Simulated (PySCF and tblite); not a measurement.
Results of a calculation; reference values are marked as such.
C₅H₉Br, numbered as in [CH3:1][C@H:2]([Br:3])[CH:4]1[CH2:5][CH2:6]1.

Search: ETKDG and KDG, MMFF94s, GFN2-xTB, 90 starts; geometries at GFN2-xTB. Energies: PBE0-D3(BJ)/pcSseg-1 (IEF-PCM, chloroform), with GFN2-xTB thermal terms (modes under about 100 cm⁻¹ blended into free rotors). Symmetry numbers and mirror images are counted. Conformers within 2.5 kcal/mol (GFN2-xTB free energy) were kept, 6 at most. GIAO shieldings: PBE0/pcSseg-1 (IEF-PCM, chloroform). Shifts are against TMS (¹H), TMS (¹³C) at the same level; of two unlike H on one atom, a is the less shielded. (PySCF 2.14, tblite 0.8.)

What shifts does this protocol give at 298.15 K under fast conformational exchange?

¹H: 3.59 (H2, 1H), 1.80 (H1, 3H), 1.24 (H4, 1H), 0.83 (H6a, 1H), 0.76 (H5a, 1H), 0.50 (H6b, 1H), 0.49 (H5b, 1H) ppm. ¹³C: 74.9 (C2), 29.8 (C1), 26.3 (C4), 11.5 (C6), 9.6 (C5) ppm.

How do the conformers differ?

Torsions listed: Br3–C2–C4–C5.
```csv
conformer,shape,weight %
1,80°,92.9
2,-147°,4.3
3,-40°,2.8
```

```tsv
signal	1	2	3	average
H1	1.83	1.33	1.77	1.80
H2	3.48	5.13	4.91	3.59
H4	1.23	1.60	1.11	1.24
H5a	0.77	0.80	0.44	0.76
H5b	0.47	0.74	0.67	0.49
H6a	0.85	0.63	0.51	0.83
H6b	0.49	0.66	0.68	0.50
C1	30.2	21.8	30.5	29.8
C2	75.3	71.0	68.8	74.9
C4	26.5	24.4	20.5	26.3
C5	9.7	11.5	1.4	9.6
C6	12.0	4.8	5.3	11.5
```

Which signal moves most, for its nucleus, between 250 and 350 K through the change of populations alone?

H2: 3.55 ppm at 250 K, 3.59 ppm at 298.15 K, 3.65 ppm at 350 K.

Spin–orbit effects of the heavy atoms on shieldings are missing. At a carbon that bears Br the missing effect is some 10 ppm, beside I tens of ppm. Shifts are unscaled: against experiment ¹³C can be off by 15 ppm or more and ¹H by 0.8 ppm.

Cost: the run behind this (15 atoms in its input) took 50 s on one thread of AMD EPYC 9R45. The host was shared with other jobs, which can slow a run.
